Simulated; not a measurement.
Abridged output of a molecular run:

```
Functional definition: HF
1385 factors; integrals over basis functions are off by at most 1.1e-3 eV
mean field evaluation 1: about -23152.3063 eV, gradient 3.0e1 eV
mean field evaluation 2: about -23152.5932 eV, gradient 3.1e1 eV
mean field evaluation 4: about -23155.0963 eV, gradient 3.9e0 eV
mean field evaluation 8: about -23155.1605 eV, gradient 2.4e-1 eV
mean field -23155.16086578 eV, -850.9364666857 hartree, gradient 6.4e-6 eV, S^2 0.000000; 0 other end points of the search recorded, 0 dependent functions left out
13 core orbitals not correlated: weight in the atoms' cores, before any rotation towards them, 1.000 or more for the frozen orbitals, at most 0.000 for the correlated occupied ones
reference -23155.16086578 eV, -850.9364666857 hartree; 14, 14 occupied and 206, 206 virtual orbitals, 1385 factors
second order -21.84126120 eV of doubles, -0.00000000 eV of singles
cycle   1  -22.34003451 eV  change   -5.0e-1 eV  update   1.1e-1
cycle   2  -22.90205325 eV  change   -5.6e-1 eV  update   3.4e-2
cycle   3  -23.03167797 eV  change   -1.3e-1 eV  update   1.9e-2
cycle   4  -23.01947460 eV  change    1.2e-2 eV  update   5.4e-3
cycle   5  -23.01535623 eV  change    4.1e-3 eV  update   2.5e-3
cycle   6  -23.01617404 eV  change   -8.2e-4 eV  update   1.0e-3
cycle   7  -23.01577343 eV  change    4.0e-4 eV  update   3.6e-4
cycle   8  -23.01571045 eV  change    6.3e-5 eV  update   1.5e-4
cycle   9  -23.01579228 eV  change   -8.2e-5 eV  update   5.8e-5
cycle  10  -23.01579139 eV  change    8.9e-7 eV  update   2.0e-5
perturbative correction -0.98667448 eV, -0.0362596184 hartree
Total energy: -23179.16333166 eV, -851.8185410372 hartree
```

Its atoms:

```xyz
9

F    -1.7161   -1.9777    1.1452
B    -0.8525   -1.1587    0.5838
Si   -0.5397    0.7959    0.2346
C     1.0365    0.1105   -0.5932
S     0.6730   -1.6541   -0.2405
H    -0.2551    1.7073    1.3783
H    -1.4342    1.5149   -0.7153
H     1.9777    0.3956   -0.1238
H     1.1104    0.2662   -1.6692
```

Task: Which basis set was used?
A. def2-SVP
B. def2-TZVPP
C. cc-pV(Q+d)Z
D. def2-SVPD

Result: B. It gives 233 functions.

Task: Write the keys of the input that set method, charge and spin (a neutral closed shell needs none for the last two).

Result: 
```yaml
correlation: {method: ccsd_t}
```

Wall time of a run on this molecule (9 atoms): CCSD(T)/def2-TZVPP single point, 74 s. It ran on 4 threads of Arm Neoverse V2. The host was shared, so the time is rough. The program was a development build.
